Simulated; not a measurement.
Start from `CC1=CC(C(F)(F)F)=[O+][Ti-]([OH])([Cl])([Cl])[O]1` and change one atom or group to get `CC1=CC(C(F)(F)F)=[O+][Ti-]([Cl])([Cl])([Cl])[O]1`.

PBE0-D4/def2-TZVP geometries, multiplicity 1. Each molecule was computed in one conformer, which needn't be the lowest.

Scalar relativity is left out up to krypton.

```
                                        property  `CC1=CC(C(F)(F)F)=[O+][Ti-]([OH])([Cl])([Cl])[O]1`
             HOMO energy (B3LYP/def2-TZVPP) / eV                                               -8.05
         HOMO–LUMO gap (ωB97M-V/def2-TZVPP) / eV                                                9.34
           HOMO energy (ωB97M-V/def2-TZVPP) / eV                                              -10.40
               HOMO energy (PBE/def2-TZVPP) / eV                                               -7.07
size of the dipole moment (B3LYP/def2-TZVPP) / D                                                6.98
           HOMO–LUMO gap (B3LYP/def2-TZVPP) / eV                                                4.72
```

Q: Give the same properties after the change, and the shifts. (Best estimate.)

A: The calculation gave: 
| property | `CC1=CC(C(F)(F)F)=[O+][Ti-]([Cl])([Cl])([Cl])[O]1` | shift |
| --- | --- | --- |
| HOMO energy (B3LYP/def2-TZVPP) / eV | -8.10 | -0.05 |
| HOMO–LUMO gap (ωB97M-V/def2-TZVPP) / eV | 8.95 | -0.39 |
| HOMO energy (ωB97M-V/def2-TZVPP) / eV | -10.44 | -0.04 |
| HOMO energy (PBE/def2-TZVPP) / eV | -7.12 | -0.05 |
| size of the dipole moment (B3LYP/def2-TZVPP) / D | 5.94 | -1.04 |
| HOMO–LUMO gap (B3LYP/def2-TZVPP) / eV | 4.39 | -0.33 |

With PBE0 the HOMO falls by 0.05 eV and the LUMO falls by 0.39 eV, so the gap narrows by about 0.34 eV. PBE moves the HOMO by -0.05 eV and ωB97M-V by -0.04 eV. Dipoles are sizes alone; their direction can turn.

B3LYP here is the variant with VWN-RPA as its local correlation; programs differ in this.

Wall-clock times of runs on species here (18 to 19 atoms): PBE0-D4/def2-TZVPP single point (2 runs), 2.4 to 2.5 s each; B97M-V/def2-TZVPP single point (2 runs), 3.1 to 3.3 s each; wB97M-V/def2-TZVPP single point (2 runs), 4.5 to 4.7 s each; PBE0-D4/def2-TZVP relaxation (2 runs), 11 to 40 s each. They ran on one NVIDIA H100 GPU, with 10 to 11 threads of AMD EPYC 7R13. The hosts were shared, so the times are rough. The program was a development build.
